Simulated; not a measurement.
Results of a calculation; reference values are marked as such.
The einsteinium ion Es81+, 18 electrons, occupied as [Ar].

Level of theory: Dirac Kohn-Sham, PBE, spin-unpolarised, spherical densities, point nucleus (a radial shooting solver on a logarithmic mesh with Libxc functionals).

Energy parts (hartree):
part                       energy
total                 -25518.4212
kinetic                34869.6882
electron-nucleus      -62337.9672
Hartree                 2222.6505
exchange-correlation    -272.7926

Orbitals (lengths in bohr, moments of r in powers of bohr):
orbital  occ.  eigenvalue (hartree)  <1/r>       <r^4>      <r^2>
1s1/2       2             -5382.826  142.0   1.301e-07  0.0002103
2s1/2       2             -1249.524  36.76  0.00001638   0.003016
2p1/2       2             -1218.664  36.50   9.132e-06   0.002042
2p3/2       4             -1011.409  25.04  0.00001939   0.003154
3s1/2       2             -489.9809  14.06   0.0004773    0.01786
3p1/2       2             -478.4285  13.92   0.0003880    0.01572
3p3/2       4             -422.8539  10.77   0.0006362    0.02041

The highest occupied level is 3p3/2 at -11506.4 eV. The density falls to 0.001 e/bohr^3 at r = 0.43 bohr.

Time and hardware: the run behind this took 0.06 s (wall time) on one thread (processor not recorded).
